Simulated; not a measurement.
Reaction (cleavage of the Al–Si bond): `FC[SiH2][AlH][Cl]` + NH₃ → `[NH2][AlH][Cl]` + `FC[SiH3]`

Calculated with an electronic-structure code (gas phase, PBE0-D4/def2-TZVP geometries, no zero-point term in ΔE). CBS: MP2 limit from def2 TZ/QZ plus the TZ coupled-cluster correction, frozen cores. This one scheme is used for every species. Functionals use def2-TZVPP. One conformer a species, not always the lowest. Close contacts that the SMILES don't draw, and that count in the energies: Al···F 2.02 Å in `FC[SiH2][AlH][Cl]`.

CCSD(T)/CBS gives -16.3 kcal/mol.

Problem. Another level gave -16.7 kcal/mol. Which?
A. B2PLYP/def2-TZVPP
B. ωB97M-V/def2-TZVPP
C. PBE0/def2-TZVPP
D. PBE0-D4/def2-TZVPP

Solution. B. ωB97M-V -16.7, PBE0-D4 -14.3, B2PLYP -18.9, PBE0 -15.3 kcal/mol.

Largest T1 diagnostic among the species: 0.012.

In def2-TZVPP, CCSD(T) changes the Hartree–Fock value by +6.9 kcal/mol (the triples alone add +1.3 kcal/mol) and MP2 changes it by +5.1 kcal/mol. From PBE to PBE0 (25 % exact exchange), in def2-TZVPP and without D4, ΔE moves by −1.1 kcal/mol.

CCSD(T)/CBS has its own doubt, a few kJ/mol and more with outer-core shells, so smaller differences from it don't rank the levels.

Wall times of runs on species here (4 to 10 atoms): PBE0-D4/def2-TZVPP single point (4 runs), 0.46 to 3 s each on 2 to 4 threads; PBE0-D4/def2-TZVP vibrational analysis (3 runs), 7.5 to 55 s each on 2 threads. They ran on AMD EPYC 7R13 or Arm Neoverse V2 (where recorded). Some hosts were shared with other jobs. The program was a development build.
